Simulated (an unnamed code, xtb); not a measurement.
C4H7AlBrN: which of two structures lies lower

Structure I is a singlet given by its coordinates and structure II is a singlet given by its coordinates. Both are isolated molecules in the gas phase, relaxed with r2SCAN-D4/def2-SVP.

I (Å):

```xyz
14

C     0.3589   -0.0623    0.5742
C     0.4884   -1.4176   -0.1321
C     3.4117   -0.1841   -1.5504
C     2.4022    0.3839   -2.3659
Al    1.7712   -1.4759   -1.5957
Br    2.0756   -3.2242   -3.0061
N     1.3269    0.3968   -2.8671
H     0.0404    0.7309   -0.1213
H    -0.3822   -0.0948    1.3903
H     1.3124    0.2621    1.0241
H    -0.4889   -1.7358   -0.5396
H     0.7639   -2.2075    0.5920
H     4.3165   -0.4996   -2.0862
H     3.6190    0.3723   -0.6264
```

Close contacts (Å): C1–C2 1.53, C2–Al5 1.95, C3–C4 1.42, C3–Al5 2.09, C4–Al5 2.11, C4–N7 1.19, Al5–Br6 2.27, Al5–N7 2.31, C1–H8 1.10, C1–H9 1.10, C1–H10 1.10, C2–H11 1.11, C2–H12 1.11, C3–H13 1.10, C3–H14 1.10.

II (Å):

```yaml
atoms:
  - { symbol: C, position_ang: [0.2124, -2.9643, -0.2320] }
  - { symbol: C, position_ang: [-0.6692, -2.0057, -0.5703] }
  - { symbol: C, position_ang: [0.3383, 0.8926, -3.2170] }
  - { symbol: C, position_ang: [1.1423, 2.0253, -3.6097] }
  - { symbol: Al, position_ang: [-1.2979, -1.7030, -2.4039] }
  - { symbol: Br, position_ang: [-0.3476, -3.1382, -3.9562] }
  - { symbol: N, position_ang: [-0.2981, -0.0233, -2.9096] }
  - { symbol: H, position_ang: [0.6473, -3.6365, -0.9850] }
  - { symbol: H, position_ang: [0.5405, -3.1363, 0.8036] }
  - { symbol: H, position_ang: [-1.0529, -1.3937, 0.2648] }
  - { symbol: H, position_ang: [-2.7931, -1.2508, -2.7040] }
  - { symbol: H, position_ang: [0.4928, 2.8557, -3.9243] }
  - { symbol: H, position_ang: [1.7945, 1.7388, -4.4486] }
  - { symbol: H, position_ang: [1.7653, 2.3522, -2.7638] }
```

Close contacts (Å): C1–C2 1.35, C2–Al5 1.96, C3–C4 1.44, C3–N7 1.16, Al5–Br6 2.32, Al5–N7 2.02, C1–H8 1.10, C1–H9 1.10, C2–H10 1.10, C4–H12 1.10, C4–H13 1.10, C4–H14 1.10, Al5–H11 1.59.

Task: Which of the two would you expect CCSD(T)/def2-SVP + ΔMP2/def2-TZVPP electronic energies to favour?

Result: Structure I; the calculation gives E(II) − E(I) = +0.252 eV.

Level by level:

```json
{"level": "r2SCAN-D4/def2-SVP", "geometry": "r2SCAN-D4/def2-SVP", "E(II) − E(I) (eV)": "+0.462", "departure from the last row (eV)": "+0.209", "job, with rough time for the two": "optimisation, 1.9 min"}
{"level": "HF/def2-SVP", "geometry": "r2SCAN-D4/def2-SVP", "E(II) − E(I) (eV)": "−0.240", "departure from the last row (eV)": "−0.493", "job, with rough time for the two": "part of the CCSD(T) run"}
{"level": "MP2/def2-SVP", "geometry": "r2SCAN-D4/def2-SVP", "E(II) − E(I) (eV)": "+0.282", "departure from the last row (eV)": "+0.029", "job, with rough time for the two": "part of the CCSD(T) run"}
{"level": "CCSD(T)/def2-SVP", "geometry": "r2SCAN-D4/def2-SVP", "E(II) − E(I) (eV)": "+0.137", "departure from the last row (eV)": "−0.115", "job, with rough time for the two": "single point"}
{"level": "CCSD(T)/def2-SVP + ΔMP2/def2-TZVPP", "geometry": "r2SCAN-D4/def2-SVP", "E(II) − E(I) (eV)": "+0.252", "departure from the last row (eV)": "", "job, with rough time for the two": "single point, 2.3 min"}
```

HF/def2-SVP puts the two in the other order. The largest departure from CCSD(T)/def2-SVP + ΔMP2/def2-TZVPP is that of HF/def2-SVP, 0.493 eV. Levels run at GFN2-xTB geometries aren't shown. The last row adds to CCSD(T) the change of the MP2 difference between the two basis sets, here +0.115 eV.

With thermal terms from frequencies at re-optimised GFN2-xTB minima (ideal gas, soft modes damped towards free rotors, one conformer each, 298.15 K, 1 atm): on the last row, ΔE + ΔZPE = +0.113, ΔH = +0.144, ΔG = +0.053 eV.

The correlated steps freeze 19 core orbitals; the filled d shell of Br is correlated, in a basis made for valence electrons. Codes used: unnamed code, xtb 6.7.1; the last row on 4 threads of Arm Neoverse V1 on a shared host.

Wall-clock times with 14 atoms in the input: unnamed code (10 runs), 0.3 to 57 s each. They ran on 4 threads of Arm Neoverse V1. The machines were shared, so the times are rough. The unnamed code was a development build.
